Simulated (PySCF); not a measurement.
These compounds are isomers of formula C7H13N3.

A. SMILES Cc1nn(C)nc1C(C)C
B. `Cc1cn(C(C)(C)C)nn1`
C. `Cn1ncc(C(C)(C)C)n1`
D. `CC(N1C(C)=NN=C1)(C)C`
E. SMILES Cc1nn(C(C)C)nc1C
F. `CC(C)(C)Cn1ccnn1`

Spectrum 1. ¹H NMR (500 MHz, computed): δ 4.58 (sept, 1H), 2.39 (s, 6H), 1.48 (d, 6H). ¹³C{¹H} NMR (computed): δ 145.5 (C), 57.1 (CH), 25.2 (CH3), 12.7 (CH3).

Spectrum 2. ¹H NMR (500 MHz, computed): δ 7.40 (s, 1H), 4.22 (s, 3H), 1.41 (s, 9H). ¹³C{¹H} NMR (computed): δ 163.2 (C), 134.0 (CH), 41.6 (CH3), 32.8 (C), 32.4 (CH3).

Spectrum 3. ¹H NMR (500 MHz, computed): δ 7.75 (m, 1H), 7.44 (m, 1H), 4.13 (s, 2H), 1.00 (s, 9H). ¹³C{¹H} NMR (computed): δ 137.0 (CH), 131.3 (CH), 62.3 (CH2), 35.5 (C), 29.0 (CH3).

Spectrum 4. ¹H NMR (500 MHz, computed): δ 7.76 (s, 1H), 2.71 (s, 3H), 1.59 (s, 9H). ¹³C{¹H} NMR (computed): δ 152.3 (C), 143.8 (CH), 53.4 (C), 31.9 (CH3), 17.3 (CH3).

Spectrum 5. ¹H NMR (500 MHz, computed): δ 7.10 (s, 1H), 2.51 (s, 3H), 1.68 (s, 9H). ¹³C{¹H} NMR (computed): δ 146.3 (C), 122.7 (CH), 56.4 (C), 32.1 (CH3), 13.5 (CH3).

Spectrum 6. ¹H NMR (500 MHz, computed): δ 4.11 (s, 3H), 2.81 (sept, 1H), 2.42 (s, 3H), 1.35 (d, 6H). ¹³C{¹H} NMR (computed): δ 157.4 (C), 144.4 (C), 41.3 (CH3), 29.0 (CH), 25.9 (CH3), 12.1 (CH3).

Averaged over atoms made equivalent by symmetry, fast rotation or ring inversion, single conformer, non-relativistic Hamiltonian, gas phase. Geometry from GFN2-xTB; GIAO PBE0/pcSseg-1 shieldings; PySCF.

Shifts are taken against calculated references (same method and geometry level): ¹H (σref 31.72) and ¹³C (σref 186.93) vs TMS. Where no couplings were computed, multiplicities follow the n + 1 count of equivalent neighbours, and m marks all less simple cases (inequivalent or close neighbours, rings, F or P nearby). Shifts are as computed. Against solution values, carbons near 30 ppm lie about +3 ppm off and those near 130 ppm about +5 ppm. Of 1211 compounds with measured shifts, 218 miss one by over three times the rms of a fit or turn the order of signals round; such compounds aren't used in these exercises.

Q: Which spectrum belongs to which compound?

A: 1–E, 2–C, 3–F, 4–D, 5–B, 6–A.

- Spectrum 1 (E): 4 ¹³C signals; δC 57.1 is an sp3 CH bonded to N; δC 25.2 is a methyl carbon.
- Spectrum 2 (C): 5 ¹³C signals; δC 41.6 is a methyl carbon bonded to N; δC 32.8 is a quaternary sp3 carbon on an aromatic ring.
- Spectrum 3 (F): 5 ¹³C signals; δC 62.3 is an sp3 CH2 bonded to N; δC 35.5 is a quaternary sp3 carbon.
- Spectrum 4 (D): 5 ¹³C signals; δC 53.4 is a fully substituted sp3 carbon bonded to N; δC 31.9 is a methyl carbon.
- Spectrum 5 (B): 5 ¹³C signals; δC 56.4 is a fully substituted sp3 carbon bonded to N; δC 32.1 is a methyl carbon.
- Spectrum 6 (A): 6 ¹³C signals; δC 41.3 is a methyl carbon bonded to N; δC 29.0 is an sp3 CH on an aromatic ring.

Timing: 6 timed runs behind this (PBE0/pcSseg-1 NMR shielding; inputs of 23 atoms) took 43 s to 3.1 min of wall time each (median 61 s), on one thread of various Arm Neoverse and Intel Xeon processors (where recorded). Some hosts were shared with other jobs, which can slow a run.
